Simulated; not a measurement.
C20H4CoF8N4⁺, that is Co octafluoroporphyrin with one electron fewer. The state is a triplet with charge 1. Geometry PBE-D4/def2-SVP, that of the neutral doublet; atoms count from 1.

```xyz
37

F     0.608   -5.066   -1.906
C     0.326   -3.766   -1.954
C    -0.080   -3.003   -3.014
F    -0.300   -3.359   -4.277
C    -0.245   -1.656   -2.516
C    -0.653   -0.603   -3.318
C    -0.812    0.684   -2.829
N    -0.594    1.099   -1.527
C    -0.882    2.453   -1.529
C    -0.807    3.310   -0.443
C    -0.416    2.880    0.815
N    -0.059    1.590    1.167
C     0.249    1.657    2.514
C     0.662    0.605    3.316
C     0.816   -0.683    2.828
N     0.591   -1.099    1.527
C     0.876   -2.454    1.531
C     0.796   -3.313    0.445
C     0.408   -2.882   -0.814
N     0.056   -1.590   -1.166
C     1.282   -2.891    2.847
F     1.616   -4.145    3.143
C     1.245   -1.788    3.655
F     1.533   -1.678    4.950
C     0.084    3.004    3.013
F     0.311    3.362    4.275
C    -0.330    3.765    1.955
F    -0.615    5.065    1.908
C    -1.285    2.890   -2.846
F    -1.620    4.144   -3.142
C    -1.240    1.789   -3.656
F    -1.521    1.681   -4.953
H    -0.860   -0.795   -4.379
H    -1.063    4.368   -0.584
H     0.875    0.799    4.375
H     1.051   -4.370    0.587
Co   -0.002    0.000    0.000
```

Single mean-field runs in def2-SVP are fitted with def2-universal-jkfit. The charge 1 triplet is spin-contaminated (final ⟨S²⟩ up to 3.15, 2.00 for a pure state). At PBE0-D4/def2-SVP a singlet of charge 1 lies 0.41 eV below the triplet at the same geometry.

Estimate the Mulliken populations of the heavy atoms from the PBE0/def2-SVP orbitals of the program.


```json
{"atom": "F1", "charge (e)": "-0.15", "spin (α − β)": "0.01", "d electrons": "–"}
{"atom": "C2", "charge (e)": "0.26", "spin (α − β)": "0.02", "d electrons": "–"}
{"atom": "C3", "charge (e)": "0.26", "spin (α − β)": "0.02", "d electrons": "–"}
{"atom": "F4", "charge (e)": "-0.15", "spin (α − β)": "0.01", "d electrons": "–"}
{"atom": "C5", "charge (e)": "0.10", "spin (α − β)": "0.11", "d electrons": "–"}
{"atom": "C6", "charge (e)": "0.00", "spin (α − β)": "0.28", "d electrons": "–"}
{"atom": "C7", "charge (e)": "0.08", "spin (α − β)": "0.21", "d electrons": "–"}
{"atom": "N8", "charge (e)": "-0.39", "spin (α − β)": "0.00", "d electrons": "–"}
{"atom": "C9", "charge (e)": "0.08", "spin (α − β)": "0.21", "d electrons": "–"}
{"atom": "C10", "charge (e)": "0.00", "spin (α − β)": "0.28", "d electrons": "–"}
{"atom": "C11", "charge (e)": "0.10", "spin (α − β)": "0.10", "d electrons": "–"}
{"atom": "N12", "charge (e)": "-0.43", "spin (α − β)": "0.15", "d electrons": "–"}
{"atom": "C13", "charge (e)": "0.10", "spin (α − β)": "0.11", "d electrons": "–"}
{"atom": "C14", "charge (e)": "0.00", "spin (α − β)": "0.28", "d electrons": "–"}
{"atom": "C15", "charge (e)": "0.08", "spin (α − β)": "0.21", "d electrons": "–"}
{"atom": "N16", "charge (e)": "-0.39", "spin (α − β)": "0.00", "d electrons": "–"}
{"atom": "C17", "charge (e)": "0.08", "spin (α − β)": "0.21", "d electrons": "–"}
{"atom": "C18", "charge (e)": "0.00", "spin (α − β)": "0.28", "d electrons": "–"}
{"atom": "C19", "charge (e)": "0.10", "spin (α − β)": "0.10", "d electrons": "–"}
{"atom": "N20", "charge (e)": "-0.43", "spin (α − β)": "0.15", "d electrons": "–"}
{"atom": "C21", "charge (e)": "0.25", "spin (α − β)": "0.06", "d electrons": "–"}
{"atom": "F22", "charge (e)": "-0.16", "spin (α − β)": "0.01", "d electrons": "–"}
{"atom": "C23", "charge (e)": "0.25", "spin (α − β)": "0.06", "d electrons": "–"}
{"atom": "F24", "charge (e)": "-0.16", "spin (α − β)": "0.01", "d electrons": "–"}
{"atom": "C25", "charge (e)": "0.26", "spin (α − β)": "0.02", "d electrons": "–"}
{"atom": "F26", "charge (e)": "-0.15", "spin (α − β)": "0.01", "d electrons": "–"}
{"atom": "C27", "charge (e)": "0.26", "spin (α − β)": "0.02", "d electrons": "–"}
{"atom": "F28", "charge (e)": "-0.15", "spin (α − β)": "0.01", "d electrons": "–"}
{"atom": "C29", "charge (e)": "0.25", "spin (α − β)": "0.06", "d electrons": "–"}
{"atom": "F30", "charge (e)": "-0.16", "spin (α − β)": "0.01", "d electrons": "–"}
{"atom": "C31", "charge (e)": "0.25", "spin (α − β)": "0.06", "d electrons": "–"}
{"atom": "F32", "charge (e)": "-0.16", "spin (α − β)": "0.01", "d electrons": "–"}
{"atom": "Co37", "charge (e)": "0.78", "spin (α − β)": "-1.04", "d electrons": "7.37"}
```
Mulliken values depend strongly on the basis.

Where does the spin sit?

Summed by element: F 0.07, C 2.72, N 0.30, H -0.06, Co -1.04, of 2 unpaired in all. Largest on single atoms: Co37 -1.04, C18 0.28, C10 0.28.

And the Mayer bond orders between heavy atoms (over 0.3)?

N8–Co37 0.53 (1.97 Å); N12–Co37 0.55 (1.97 Å); N16–Co37 0.53 (1.97 Å); N20–Co37 0.55 (1.97 Å); F1–C2 1.17 (1.33 Å); C2–C3 1.49 (1.37 Å); C2–C19 1.05 (1.45 Å); C3–F4 1.17 (1.33 Å); C3–C5 1.05 (1.45 Å); C5–C6 1.39 (1.39 Å); C5–N20 1.19 (1.38 Å); C6–C7 1.22 (1.39 Å); C7–N8 1.23 (1.38 Å); C7–C31 1.12 (1.45 Å); N8–C9 1.23 (1.38 Å); C9–C10 1.22 (1.39 Å); C9–C29 1.12 (1.45 Å); C10–C11 1.39 (1.39 Å); C11–N12 1.19 (1.38 Å); C11–C27 1.05 (1.45 Å); N12–C13 1.19 (1.38 Å); C13–C14 1.39 (1.39 Å); C13–C25 1.05 (1.45 Å); C14–C15 1.22 (1.39 Å); C15–N16 1.23 (1.38 Å); C15–C23 1.12 (1.45 Å); N16–C17 1.23 (1.38 Å); C17–C18 1.22 (1.39 Å); C17–C21 1.12 (1.45 Å); C18–C19 1.39 (1.39 Å); C19–N20 1.19 (1.38 Å); C21–F22 1.16 (1.33 Å); C21–C23 1.41 (1.37 Å); C23–F24 1.16 (1.33 Å); C25–F26 1.17 (1.33 Å); C25–C27 1.49 (1.37 Å); C27–F28 1.17 (1.33 Å); C29–F30 1.16 (1.33 Å); C29–C31 1.41 (1.37 Å); C31–F32 1.16 (1.33 Å).
